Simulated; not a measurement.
A geometry optimisation was started from the structure below. C2H9NSi (intended: SMILES C[C@H](N)[SiH3]), positions of C2 and N3 exchanged.

```xyz
13

C     -1.0027    -1.0615    -0.1060
C     -0.7847     1.3507     0.2845
N     -0.1066     0.0624     0.4151
Si     1.5051     0.0943    -0.5522
H     -1.2654    -0.8894    -1.1720
H     -1.9396    -1.1061     0.4889
H     -0.4871    -2.0412    -0.0112
H      0.1327    -0.1298     1.4847
H     -0.1761     2.0864     0.7123
H     -1.6529     1.3258     0.8678
H      1.2199     0.3460    -1.9727
H      2.3694     1.1624    -0.0288
H      2.1880    -1.2001    -0.4104
```
Charge 0, spin multiplicity 1.

**Question.** Where does a relaxation with PBE-D3(BJ)/def2-TZVP, restricted take it?

**Answer.** After 29 energy evaluations the energy has fallen by 59.7 kcal/mol and it rearranges, SMILES CNC[SiH3]. Against the start: No longer counted as bonds: N3–Si4 (1.88 → 2.82 Å). Newly counted as bonds: C2–Si4 (2.74 → 1.90 Å). The end point (C1): minimum.

Final geometry:
```xyz
13

C     -1.2337    -1.2034    -0.0495
C      0.0949     0.7433     0.5898
N     -0.3325    -0.6151     0.9338
Si     1.4375     0.7768    -0.7564
H     -0.7000    -1.3623    -0.9982
H     -2.1263    -0.5788    -0.2727
H     -1.5762    -2.1845     0.3071
H     -0.7954    -0.6023     1.8440
H      0.5536     1.2045     1.4799
H     -0.7450     1.4108     0.2888
H      0.9653     0.1811    -2.0456
H      1.8111     2.2032    -1.0214
H      2.6468     0.0265    -0.2995
```

Another start of this set ends 49.2 kcal/mol lower at this level (C[SiH](C)N; Cs). Bonds are judged by distance (1.2 times the sum of covalent radii, 1.32 for bridging hydrogen, 1.5 where pieces are held stiffly; atoms across a flat four-ring of two O, N, S or halogen bridges, and doubly bridged s-block atoms, are not joined).
